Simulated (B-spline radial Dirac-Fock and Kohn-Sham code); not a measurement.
## Form factor and incoherent scattering function of Sg⁶⁺

System: Sg⁶⁺, configuration [Rn] 5f14 (predicted ground configuration).

Method: Dirac-Fock densities. Computed with a radial atomic solver. f₀ is the Fourier transform of the spherical electron density, S the Waller-Hartree incoherent function, and s = sin θ/λ.

| s (Å⁻¹) | f₀ | S |
| --- | --- | --- |
| 0 | 100.000 | 0.000 |
| 0.07 | 98.693 | 1.295 |
| 0.08 | 98.301 | 1.667 |
| 0.1 | 97.379 | 2.519 |
| 0.12 | 96.282 | 3.488 |
| 0.15 | 94.348 | 5.087 |
| 0.18 | 92.124 | 6.777 |
| 0.22 | 88.820 | 9.045 |
| 0.26 | 85.273 | 11.246 |
| 0.31 | 80.707 | 13.866 |
| 0.38 | 74.449 | 17.343 |
| 0.46 | 67.899 | 21.120 |
| 0.55 | 61.537 | 25.097 |
| 0.67 | 54.631 | 29.942 |
| 0.81 | 48.344 | 35.084 |
| 0.98 | 42.467 | 40.680 |
| 1.18 | 37.132 | 46.476 |
| 1.42 | 32.043 | 52.486 |
| 1.72 | 26.785 | 58.377 |
| 2.08 | 21.666 | 63.547 |
| 2.51 | 17.329 | 68.457 |
| 3.03 | 14.267 | 73.554 |
| 3.66 | 12.121 | 78.600 |

f₀ starts at the number of electrons, 100, and has fallen to half at s ≈ 0.77 Å⁻¹. The sum of ⟨r²⟩ over the electrons is 36.83 bohr².
